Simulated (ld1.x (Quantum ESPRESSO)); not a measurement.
**PBE TM dataset for nickel, scalar-relativistic all-electron reference.**

Input for ld1.x (Quantum ESPRESSO) 7.5:

```
&input
   title='Ni', zed=28., rel=1, dft='PBE', iswitch=3,
   config='[Ar] 3d8 4s2 4p0',
   nld=3, rlderiv=2.25, eminld=-3.0, emaxld=5.0, deld=0.02
 /
 &inputp
   pseudotype=2, tm=.true., lloc=-1, rcloc=1.45,
   nlcc=.true., rcore=1.05,
   file_pseudopw='Ni.UPF', file_wfcaegen='ae.wfc', file_wfcncgen='nc.wfc', file_beta='beta', file_chi='chi'
 /
3
4S  1  0   2.00   0.00  2.05  2.05  0.0
4P  2  1   0.00   0.00  2.05  2.05  0.0
3D  3  2   8.00   0.00  1.25  1.25  0.0
 &test
   configts(1)='3d8 4s2 4p0'
 /
```

Command:

```bash
ld1.x < Ni.in > Ni.out
```

Resulting log (shortened: banner, matrices, multipoles, cross overlaps and the repeated all-electron block are left out):

```
Program LD1 v.7.5
     --------------------------- All-electron run ----------------------------

     Ni
     scalar relativistic calculation

     atomic number is 28.00
     dft =PBE   lsd =0 sic =0 latt =0  beta=0.20 tr2=1.0E-14
     Exchange-correlation= PBE
                           (   1   4   3   4   0   0   0)
     mesh =1195 r(mesh) =  98.77016 a.u. xmin = -7.00 dx = 0.01250
     1 Ry =  13.60569312 eV, c = 137.03599908

     n l     nl                  e(Ry)          e(Ha)          e(eV)
     1 0     1S 1( 2.00)      -603.5861      -301.7930     -8212.2067
     2 0     2S 1( 2.00)       -72.1633       -36.0817      -981.8319
     2 1     2P 1( 6.00)       -62.0831       -31.0415      -844.6830
     3 0     3S 1( 2.00)        -8.1627        -4.0813      -111.0590
     3 1     3P 1( 6.00)        -5.2469        -2.6235       -71.3877
     3 2     3D 1( 8.00)        -0.6522        -0.3261        -8.8739
     4 0     4S 1( 2.00)        -0.4147        -0.2074        -5.6426
     4 1     4P 1( 0.00)        -0.0900        -0.0450        -1.2251

     final scf error:  5.8E-15 reached in  36 iterations

     Etot =   -3041.077413 Ry,   -1520.538706 Ha,  -41375.966038 eV

     Ekin =    3083.311555 Ry,    1541.655777 Ha,   41950.590818 eV
     Encl =   -7298.922555 Ry,   -3649.461277 Ha,  -99306.900411 eV
     Eh   =    1300.991314 Ry,     650.495657 Ha,   17700.888570 eV
     Exc  =    -126.457726 Ry,     -63.228863 Ha,   -1720.545015 eV

     normalization and overlap integrals

     s(1S/1S) =  1.000000  <r> =   0.0541  <r2> =    0.0039  r(max) =   0.0353
     s(2S/2S) =  1.000000  <r> =   0.2449  <r2> =    0.0708  r(max) =   0.2055
     s(2P/2P) =  1.000000  <r> =   0.2153  <r2> =    0.0569  r(max) =   0.1641
     s(3S/3S) =  1.000000  <r> =   0.7400  <r2> =    0.6327  r(max) =   0.6410
     s(3P/3P) =  1.000000  <r> =   0.7785  <r2> =    0.7159  r(max) =   0.6491
     s(3D/3D) =  1.000000  <r> =   1.0109  <r2> =    1.3884  r(max) =   0.6331
     s(4S/4S) =  1.000000  <r> =   2.8073  <r2> =    9.2343  r(max) =   2.2374
     s(4P/4P) =  1.000000  <r> =   4.3854  <r2> =   23.4935  r(max) =   3.1750

     ------------------------ End of All-electron run ------------------------

     --------------------- Generating NC pseudopotential ---------------------

      Generating local potential from pseudized AE potential:
      Matching radius rcloc =   1.4500

      Local pseudo, rcloc= 1.445 Estimated cut-off energy=    11.92 Ry

      Computing core charge for nlcc:

       r > 1.06 : true rho core
       r < 1.06 : rho core = a sin(br)/r    a=   9.34  b=   2.47

      Integrated core pseudo-charge :   5.52

      Wfc   4S  rcut= 2.050  Using Troullier-Martins method

      Wfc   4P  rcut= 2.050  Using Troullier-Martins method

      Wfc   3D  rcut= 1.243  Using Troullier-Martins method

     ------------------- End of pseudopotential generation -------------------

     Computing logarithmic derivative in   2.25143
     Computing logarithmic derivative in   2.25143
     Computing the partial wave expansion
     R is outside the sphere for l=    0 j= 0.00
     R is outside the sphere for l=    1 j= 0.00
     R is outside the sphere for l=    2 j= 0.00

     ---------------------- Testing the pseudopotential ----------------------

     Ni
     scalar relativistic calculation

     atomic number is 28.00   valence charge is 10.00
     dft =PBE   lsd =0 sic =0 latt =0  beta=0.20 tr2=1.0E-14
     mesh =1195 r(mesh) =  98.77016 xmin = -7.00 dx = 0.01250

     n l     nl             e AE (Ry)        e PS (Ry)    De AE-PS (Ry)
     3 2     3D   1( 8.00)       -0.65222       -0.65223        0.00001
     1 0     4S   1( 2.00)       -0.41473       -0.41473        0.00000
     2 1     4P   1( 0.00)       -0.09004       -0.09004       -0.00000

     eps = 7.6E-15  iter =  6

     Etot =   -3041.077413 Ry,   -1520.538706 Ha,  -41375.966038 eV
     Etotps =   -84.698004 Ry,     -42.349002 Ha,   -1152.375057 eV

     Ekin =     117.832193 Ry,      58.916097 Ha,    1603.188662 eV
     Encl =    -188.790749 Ry,     -94.395375 Ha,   -2568.629000 eV
     Ehrt =      72.702920 Ry,      36.351460 Ha,     989.173616 eV
     Ecxc =     -24.945143 Ry,     -12.472571 Ha,    -339.395959 eV
     (Ecc =      -8.115894 Ry,      -4.057947 Ha,    -110.422363 eV)
     Epseu=     -61.497225 Ry,     -30.748613 Ha,    -836.712376 eV

     ---------------------- End of pseudopotential test ----------------------
```

Note: ghost state, extra bound levels that the all-electron valence spectrum of the same l lacks: s at -13.0 eV. A true bound ghost makes a file unfit for plane-wave use.

Generation and configuration tests took about 1.4 s on one core of a shared server CPU.

Transferability test of the new file with ld1.x, input:

```
&input
   title='Ni', zed=28., rel=1, dft='PBE', iswitch=2,
   config='[Ar] 3d8 4s2 4p0'
 /
 &test
   file_pseudo='Ni.UPF', nconf=8,
   configts(1)='3d8 4s2 4p0',
   configts(2)='3d8 4s1 4p0',
   configts(3)='3d8 4s0 4p0',
   configts(4)='3d7 4s0 4p0',
   configts(5)='3d8.5 4s1.5 4p0',
   configts(6)='3d6 4s0 4p0',
   configts(7)='3d8 4s1.5 4p0',
   configts(8)='3d7 4s2 4p0'
 /
```

```bash
ld1.x < Ni.test.in > Ni.test.out
```

Pseudopotential blocks of its output, shortened (energy terms left out; the distinct warnings before each block abridged to one line each):

```
     ---------------------- Testing the pseudopotential ----------------------

     n l     nl             e AE (Ry)        e PS (Ry)    De AE-PS (Ry)
     3 2     3D   1( 8.00)       -0.65222       -0.65223        0.00001
     1 0     4S   1( 2.00)       -0.41473       -0.41473        0.00000
     2 1     4P   1( 0.00)       -0.09004       -0.09004       -0.00000

     eps = 3.3E-15  iter =  7

     Etot =   -3041.077413 Ry,   -1520.538706 Ha,  -41375.966038 eV
     Etotps =   -84.698005 Ry,     -42.349002 Ha,   -1152.375061 eV

     ---------------------- End of pseudopotential test ----------------------

          ---------------------- Testing the pseudopotential ----------------------

     n l     nl             e AE (Ry)        e PS (Ry)    De AE-PS (Ry)
     3 2     3D   1( 8.00)       -1.31740       -1.31588       -0.00152
     1 0     4S   1( 1.00)       -0.96899       -0.97073        0.00175
     2 1     4P   1( 0.00)       -0.55731       -0.55893        0.00162

     eps = 6.6E-15  iter =  8

     Etot =   -3040.392221 Ry,   -1520.196111 Ha,  -41366.643535 eV
     Etotps =   -84.011918 Ry,     -42.005959 Ha,   -1143.040375 eV
     dEtot_ae =       0.685191 Ry
     dEtot_ps =       0.686087 Ry,   Delta E=      -0.000895 Ry

     ---------------------- End of pseudopotential test ----------------------

          Warning: n=1, l=0 expected 0 nodes, found 1
     ---------------------- Testing the pseudopotential ----------------------

     n l     nl             e AE (Ry)        e PS (Ry)    De AE-PS (Ry)
     3 2     3D   1( 8.00)       -2.08483       -2.07611       -0.00872  !
     1 0     4S   1( 0.00)       -1.59120       -1.59120        0.00000
     2 1     4P   1( 0.00)       -1.10409       -1.11014        0.00605  !

     eps = 1.7E-15  iter =  7

     Etot =   -3039.116953 Ry,   -1519.558476 Ha,  -41349.292622 eV
     Etotps =   -82.734016 Ry,     -41.367008 Ha,   -1125.653628 eV
     dEtot_ae =       1.960460 Ry
     dEtot_ps =       1.963989 Ry,   Delta E=      -0.003529 Ry

     ---------------------- End of pseudopotential test ----------------------

          ---------------------- Testing the pseudopotential ----------------------

     n l     nl             e AE (Ry)        e PS (Ry)    De AE-PS (Ry)
     3 2     3D   1( 7.00)       -3.45909       -3.48691        0.02782  !
     1 0     4S   1( 0.00)       -2.46040       -2.46040        0.00000
     2 1     4P   1( 0.00)       -1.87049       -1.89251        0.02201  !

     eps = 1.3E-15  iter =  9

     Etot =   -3036.363194 Ry,   -1518.181597 Ha,  -41311.825830 eV
     Etotps =   -79.973479 Ry,     -39.986739 Ha,   -1088.094612 eV
     dEtot_ae =       4.714218 Ry
     dEtot_ps =       4.724526 Ry,   Delta E=      -0.010308 Ry

     ---------------------- End of pseudopotential test ----------------------

          ---------------------- Testing the pseudopotential ----------------------

     n l     nl             e AE (Ry)        e PS (Ry)    De AE-PS (Ry)
     3 2     3D   1( 8.50)       -0.48391       -0.46840       -0.01551  !
     1 0     4S   1( 1.50)       -0.37029       -0.37036        0.00007
     2 1     4P   1( 0.00)       -0.07149       -0.07205        0.00057

     eps = 7.8E-15  iter = 10

     Etot =   -3041.164337 Ry,   -1520.582168 Ha,  -41377.148706 eV
     Etotps =   -84.780733 Ry,     -42.390367 Ha,   -1153.500637 eV
     dEtot_ae =      -0.086924 Ry
     dEtot_ps =      -0.082728 Ry,   Delta E=      -0.004196 Ry

     ---------------------- End of pseudopotential test ----------------------

          Warning: n=3, l=2 expected 0 nodes, found 1
     ---------------------- Testing the pseudopotential ----------------------

     n l     nl             e AE (Ry)        e PS (Ry)    De AE-PS (Ry)
     3 2     3D   1( 6.00)       -5.03277       -5.12988        0.09711  !
     1 0     4S   1( 0.00)       -3.43415       -3.43415        0.00000
     2 1     4P   1( 0.00)       -2.75178       -2.86794        0.11616  !

     eps = 3.4E-15  iter = 12

     Etot =   -3032.132874 Ry,   -1516.066437 Ha,  -41254.269391 eV
     Etotps =   -75.682823 Ry,     -37.841412 Ha,   -1029.717266 eV
     dEtot_ae =       8.944539 Ry
     dEtot_ps =       9.015182 Ry,   Delta E=      -0.070643 Ry

     ---------------------- End of pseudopotential test ----------------------

          ---------------------- Testing the pseudopotential ----------------------

     n l     nl             e AE (Ry)        e PS (Ry)    De AE-PS (Ry)
     3 2     3D   1( 8.00)       -0.97032       -0.97009       -0.00022
     1 0     4S   1( 1.50)       -0.68198       -0.68279        0.00080
     2 1     4P   1( 0.00)       -0.31049       -0.31100        0.00051

     eps = 7.9E-15  iter =  7

     Etot =   -3040.804182 Ry,   -1520.402091 Ha,  -41372.248545 eV
     Etotps =   -84.424553 Ry,     -42.212277 Ha,   -1148.654565 eV
     dEtot_ae =       0.273231 Ry
     dEtot_ps =       0.273451 Ry,   Delta E=      -0.000221 Ry

     ---------------------- End of pseudopotential test ----------------------

          BEWARE! Errors in PS-KS equations
     Warning: n=2, l=1 expected 0 nodes, found 2
     ---------------------- Testing the pseudopotential ----------------------

     n l     nl             e AE (Ry)        e PS (Ry)    De AE-PS (Ry)
     3 2     3D   1( 7.00)       -1.76401       -2.17845        0.41445  !
     1 0     4S   1( 2.00)       -1.10187       -1.10187        0.00000
     2 1     4P   1( 0.00)       -0.64399       -0.64399        0.00000

     eps = 1.7E-25  iter =  6

     Etot =   -3039.892641 Ry,   -1519.946321 Ha,  -41359.846405 eV
     Etotps =   -25.568811 Ry,     -12.784405 Ha,    -347.881393 eV
     dEtot_ae =       1.184771 Ry
     dEtot_ps =      59.129194 Ry,   Delta E=     -57.944423 Ry

     ---------------------- End of pseudopotential test ----------------------
```
